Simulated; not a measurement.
Basis sets compared for dibenziodolium hydroxide (C12H9IO). Total charge 0; singlet. Geometry PBE0-D4/def2-SVP. The program on 4 threads of Arm Neoverse V2 on a shared host; times are rough, and most runs start from earlier orbitals.

```xyz
23

O    -0.703   -3.900   -0.898
H    -1.376   -4.175   -0.260
C     2.970    0.749    2.083
C     2.270    1.906    1.730
C     1.129    1.826    0.940
C     0.675    0.578    0.491
C     1.385   -0.575    0.851
C     2.526   -0.497    1.643
I     0.505   -2.413    0.077
C    -0.817   -0.958   -0.700
C    -1.881   -1.319   -1.508
C    -2.706   -0.302   -1.986
C    -2.444    1.028   -1.650
C    -1.358    1.358   -0.845
C    -0.507    0.359   -0.349
H     3.866    0.821    2.705
H     2.620    2.881    2.077
H     0.592    2.739    0.672
H     3.077   -1.401    1.922
H    -2.011   -2.379   -1.743
H    -3.554   -0.551   -2.627
H    -3.093    1.822   -2.026
H    -1.164    2.404   -0.599
```

In the def2 sets I takes a core potential; there is no spin–orbit coupling.

Binding counts from free atoms (O triplet, H doublet, C triplet, I doublet) in the same basis, without a counterpoise term.

```tsv
level	functions	energy (Eh)	HOMO (eV)	LUMO (eV)	binding per atom (eV)	wall time
PBE-D4/def2-SVP	253	-834.5044	-5.38	-2.05	5.24	5 s
PBE0-D4/def2-SVP	253	-834.5571	-6.64	-1.33	5.11	9.5 s
```

**Question.** Estimate the rows for PBE-D4/def2-TZVP, PBE0-D4/def2-TZVP (with forces).

**Answer.** 
| level | functions | energy (Eh) | HOMO (eV) | LUMO (eV) | binding per atom (eV) | wall time |
| --- | --- | --- | --- | --- | --- | --- |
| PBE-D4/def2-TZVP | 507 | -835.1032 | -5.62 | -2.19 | 5.18 | 13 s |
| PBE0-D4/def2-TZVP (with forces) | 507 | -835.1500 | -6.75 | -1.43 | 5.05 | 45 s |
